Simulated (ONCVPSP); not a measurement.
# chromium: ONCV pseudisation with LDA (Perdew-Zunger), scalar-relativistic reference atom.

Input for ONCVPSP 4.0.1:

```
# ATOM AND REFERENCE CONFIGURATION
# atsym  z   nc   nv     iexc    psfile
  Cr 24.00    3    4        3      upf
#
#   n    l    f
    1    0    2.00
    2    0    2.00
    2    1    6.00
    3    0    2.00
    3    1    6.00
    3    2    5.00
    4    0    1.00
#
# PSEUDOPOTENTIAL AND OPTIMIZATION
# lmax
    2
#
#   l,   rc,      ep,       ncon, nbas, qcut
    0    1.65    0.00    4    8    9.70
    1    1.45    0.00    5    8    8.10
    2    1.55    0.00    3    7    8.20
#
# LOCAL POTENTIAL
# lloc, lpopt,  rc(5),   dvloc0
    4    5    1.00    1.00
#
# VANDERBILT-KLEINMAN-BYLANDER PROJECTORs
# l, nproj, debl
    0    2    0.40
    1    3    3.50
    2    1    3.10
#
# MODEL CORE CHARGE
# icmod, fcfact, rcfact
    3    2.50    1.45
#
# LOG DERIVATIVE ANALYSIS
# epsh1, epsh2, depsh
   -4.00    5.00    0.02
#
# OUTPUT GRID
# rlmax, drl
    6.00    0.01
#
# TEST CONFIGURATIONS
# ncnf
    4
# nvcnf
#   n    l    f
    4
    3    0    2.00
    3    1    6.00
    3    2    5.00
    4    0    0.00
#
    4
    3    0    2.00
    3    1    6.00
    3    2    4.00
    4    0    0.00
#
    4
    3    0    2.00
    3    1    6.00
    3    2    3.00
    4    0    0.00
#
    5
    3    0    2.00
    3    1    6.00
    3    2    4.00
    4    0    1.00
    4    1    1.00
#
```

Command:

```bash
oncvpsp.x < Cr.dat > Cr.out
```

Resulting log (shortened: citation, most of the input echo, consistency checks and plot data are left out):

```
ONCVPSP  (Optimized Norm-Conservinng Vanderbilt PSeudopotential)
scalar-relativistic version 4.0.1

#   n    l    f        energy (Ha)
    1    0    2.00    -2.1559853E+02
    2    0    2.00    -2.4455975E+01
    2    1    6.00    -2.0591106E+01
    3    0    2.00    -2.7032755E+00
    3    1    6.00    -1.6665266E+00
    3    2    5.00    -1.1505606E-01
    4    0    1.00    -1.5429491E-01

Reference configufation results
  iterations    37
  all-electron total energy (Ha)   -1.04847765D+03

Begin loop to  construct optimized pseudo wave functions
and semi-local pseudopoentials for all angular momenta

Calculating optimized projector #   1

 for l=   0

    Fraction of norm inside rc  0.968538
    Optimizing pswf for qcut=   9.70 a_B^-1,  ecut=  47.04 Ha
    Residual kinetic energy error=  7.74D-09 Ha

    Energy error per electron        Cutoff
         Ha          eV             Ha
         0.01000     0.27211       14.25
         0.00100     0.02721       23.17
         0.00010     0.00272       29.41
         0.00001     0.00027       34.39

Calculating optimized projector #   2

 for l=   0

    Fraction of norm inside rc  0.053242
    Optimizing pswf for qcut=   9.70 a_B^-1,  ecut=  47.04 Ha
    Residual kinetic energy error=  2.92D-09 Ha

    Energy error per electron        Cutoff
         Ha          eV             Ha
         0.01000     0.27211        5.41
         0.00100     0.02721       18.70
         0.00010     0.00272       26.88
         0.00001     0.00027       33.10

   Wellstate for l =  1  n =  5
     eigenvalue =   1.8335
     asymptotic potential =   2.3335
     half-point radius =  3.2761

   Wellstate for l =  1  n =  6
     eigenvalue =   5.3335
     asymptotic potential =   5.8335
     half-point radius =  2.8117

Calculating optimized projector #   1

 for l=   1

    Fraction of norm inside rc  0.883851
    Optimizing pswf for qcut=   8.09 a_B^-1,  ecut=  32.71 Ha
    Residual kinetic energy error=  2.39D-05 Ha

    Energy error per electron        Cutoff
         Ha          eV             Ha
         0.01000     0.27211       20.03
         0.00100     0.02721       25.66
         0.00010     0.00272       30.03
         0.00001     0.00027       39.66

Calculating optimized projector #   2

 for l=   1

    Fraction of norm inside rc  0.079291
    Optimizing pswf for qcut=   8.09 a_B^-1,  ecut=  32.71 Ha
    Residual kinetic energy error=  1.23D-05 Ha

    Energy error per electron        Cutoff
         Ha          eV             Ha
         0.01000     0.27211       17.66
         0.00100     0.02721       23.77
         0.00010     0.00272       28.78
         0.00001     0.00027       33.43

Calculating optimized projector #   3

 for l=   1

    Fraction of norm inside rc  0.101005
    Optimizing pswf for qcut=   8.09 a_B^-1,  ecut=  32.71 Ha
    Residual kinetic energy error=  4.87D-05 Ha

    Energy error per electron        Cutoff
         Ha          eV             Ha
         0.01000     0.27211       20.75
         0.00100     0.02721       26.98
         0.00010     0.00272       31.42
         0.00001     0.00027       42.16

Calculating optimized projector #   1

 for l=   2

    Fraction of norm inside rc  0.639226
    Optimizing pswf for qcut=   8.20 a_B^-1,  ecut=  33.62 Ha
    Residual kinetic energy error=  1.29D-04 Ha

    Energy error per electron        Cutoff
         Ha          eV             Ha
         0.01000     0.27211       25.10
         0.00100     0.02721       29.70
         0.00010     0.00272       35.94
         0.00001     0.00027      114.45

Construct Vanderbilt / Kleinmman-Bylander projectors

B matrix Hermiticity error, ll=   0
   1   2    1.8305E-04

  Orthonormal projector coefficients  9.9234E+00  1.6030E+00

B matrix Hermiticity error, ll=   1
   1   2   -3.3972E-04
   1   3    5.7879E-04
   2   3    1.8851E-04

  Orthonormal projector coefficients  5.3158E+00  1.0005E+00  1.1147E-01

Model core correction analysis
  based on d2Exc/dn_idn_j

d2excae - all-electron derivatives

   -3.945135D-02   -3.655371D-02   -2.350637D-02   -2.092287D-03
   -3.655381D-02   -3.476198D-02   -2.328483D-02   -2.652778D-03
   -2.350668D-02   -2.328508D-02   -2.079432D-02   -1.006281D-02
   -2.092245D-03   -2.652606D-03   -1.005748D-02   -3.070912D-02

d2excps - pseudofunction derivatives with no core correction

   -4.713456D-02   -4.057969D-02   -2.428897D-02   -2.665586D-03
   -4.058031D-02   -3.825550D-02   -2.530590D-02   -2.904474D-03
   -2.428929D-02   -2.530615D-02   -2.266760D-02   -9.992904D-03
   -2.665691D-03   -2.904311D-03   -9.987559D-03   -3.075015D-02

rms 2nd derivative error    2.708285E-03

rmatch, rhocmatch    0.4738   25.1444

Teter function model core charge with specified parameters

d2excps - pseudofunction derivatives with core correction

   -3.983068D-02   -3.672187D-02   -2.327791D-02   -2.228646D-03
   -3.672187D-02   -3.572145D-02   -2.452643D-02   -2.681529D-03
   -2.327804D-02   -2.452661D-02   -2.237851D-02   -9.937821D-03
   -2.228595D-03   -2.681345D-03   -9.932475D-03   -3.072378D-02

rms 2nd derivative error    6.561431E-04

Pseudoatom total energy  -85.997696

Diagnostic tests using Vanderbilt-Kleinman-Bylander pseudopotentials
  1 or more projectors used as specified by nproj input data

   l    rcore       rmatch      e in        delta e   norm test  slope test

   0   1.6540567   1.7042775  -2.7032755   0.0000028   1.0001495   1.0001342
   0   1.6540567   1.7042775  -0.1542949   0.0000019   1.0000232   1.0000181

   1   1.4500896   1.4941174  -1.6665266   0.0000099   1.0001349   1.0001502
   1   1.4500896   1.4941174   1.8334734   0.0000754   1.0002548   1.0002548
   1   1.4500896   1.4941174   5.3334734   0.0002000   1.0003636   1.0003636

   2   1.5580113   1.6053159  -0.1150561  -0.0000979   0.9999469   0.9995908

 Testing for bound ghosts
   n   l    E NL Schr. Eq   E Basis Diag.   E Cutoff

   1   0       -2.703273       -2.703272     96.70
   2   0       -0.154293       -0.082318     96.70

   2   1       -1.666517       -1.666480    188.35

   3   2       -0.115154       -0.106267     75.73

 Testing for highly-localized positive-energy ghosts
       l    <radius>/rc     E Basis Diag.   E Cutoff

Test configuration 0

   n   l     f        eae           eps        diff
   1   0  2.0000 -215.59853246
   2   0  2.0000  -24.45597452
   2   1  6.0000  -20.59110552
   3   0  2.0000   -2.70327550   -2.70327269    2.80D-06
   3   1  6.0000   -1.66652664   -1.66651670    9.94D-06
   3   2  5.0000   -0.11505606   -0.11515398   -9.79D-05
   4   0  1.0000   -0.15429491   -0.15429304    1.87D-06

    Total energies and differences
      AE_ref= -1.04847765D+03  AE_tst= -1.04847765D+03  dif=  0.00D+00
      PS_ref= -8.59976960D+01  PS_tst= -8.59976960D+01  dif= -4.97D-13
      PSP excitation error=  4.97D-13

Test configuration 1

   n   l     f        eae           eps        diff
   1   0  2.0000 -215.86007584
   2   0  2.0000  -24.70777639
   2   1  6.0000  -20.84379166
   3   0  2.0000   -2.96327473   -2.96356687   -2.92D-04
   3   1  6.0000   -1.92781314   -1.92772805    8.51D-05
   3   2  5.0000   -0.37346507   -0.37381462   -3.50D-04

    Total energies and differences
      AE_ref= -1.04847765D+03  AE_tst= -1.04821523D+03  dif=  2.62D-01
      PS_ref= -8.59976960D+01  PS_tst= -8.57353952D+01  dif=  2.62D-01
      PSP excitation error=  1.18D-04

Test configuration 2

   n   l     f        eae           eps        diff
   1   0  2.0000 -216.38539319
   2   0  2.0000  -25.24832620
   2   1  6.0000  -21.38272463
   3   0  2.0000   -3.48327887   -3.48536687   -2.09D-03
   3   1  6.0000   -2.44157331   -2.44325897   -1.69D-03
   3   2  4.0000   -0.85044181   -0.85066228   -2.20D-04

    Total energies and differences
      AE_ref= -1.04847765D+03  AE_tst= -1.04761464D+03  dif=  8.63D-01
      PS_ref= -8.59976960D+01  PS_tst= -8.51342274D+01  dif=  8.63D-01
      PSP excitation error= -4.53D-04

Test configuration 3

psatom: WARNING lschvkbb convergence error n,l,iter=   3   2   3
ea(ii),et,emin,emax -1.151540E-01 -1.266694E-01 -1.266694E-01 -1.266694E-01
run_config: WARNING for fully non-local PS atom, stg. 1
 WARNING no output for configuration 4

Test configuration 4

   n   l     f        eae           eps        diff
   1   0  2.0000 -215.79780018
   2   0  2.0000  -24.67402899
   2   1  6.0000  -20.80715826
   3   0  2.0000   -2.90446031   -2.90462009   -1.60D-04
   3   1  6.0000   -1.86265259   -1.86314174   -4.89D-04
   3   2  4.0000   -0.28158911   -0.28074492    8.44D-04
   4   0  1.0000   -0.22053137   -0.22081366   -2.82D-04
   4   1  1.0000   -0.08180013   -0.08189342   -9.33D-05

    Total energies and differences
      AE_ref= -1.04847765D+03  AE_tst= -1.04834490D+03  dif=  1.33D-01
      PS_ref= -8.59976960D+01  PS_tst= -8.58651445D+01  dif=  1.33D-01
      PSP excitation error=  2.02D-04
```

The run took about 2.8 s on one core of a shared server CPU.
